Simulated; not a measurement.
Results of a calculation; reference values are marked as such.
Exchange energies: the exact (Fock) value of the Kohn-Sham orbitals and density-functional approximations, as 100 (|E| - |E exact|)/|E exact|, negative where the magnitude is too small. Species: Po+ [Hg] 6p3; Ce4+ [Xe]. Code: a radial shooting solver on a logarithmic mesh with Libxc functionals. Model: non-relativistic Kohn-Sham, PBE, spin-polarised, spherical densities, point nucleus. Every spin shell is full or empty, so the densities are truly spherical. Functionals are evaluated on that one density, not self-consistently.

| functional | Po+ | Ce4+ |
|---|---|---|
| exact (hartree) | -372.978 | -198.574 |
| LDA | -3.75 | -4.60 |
| B88 | +0.04 | +0.03 |
| PBE | -0.37 | -0.42 |
| revPBE | -0.29 | -0.29 |
| OPTX | +1.92 | +1.38 |
| WC | -0.64 | -0.81 |
| G96 | +0.44 | +0.37 |
| EV93 | -0.55 | -0.39 |
| TPSS | -0.46 | -0.34 |
| revTPSS | -0.92 | -0.94 |
| Tao-Mo | -0.86 | -0.83 |
| TASK | -1.80 | -2.17 |
| MVS | +0.06 | +0.05 |

Time and hardware: of two timed runs behind this, the shorter needed 0.32 s of wall time and the longer 0.45 s, on one thread of Arm Neoverse N1. The hosts were shared, so the times are rough.
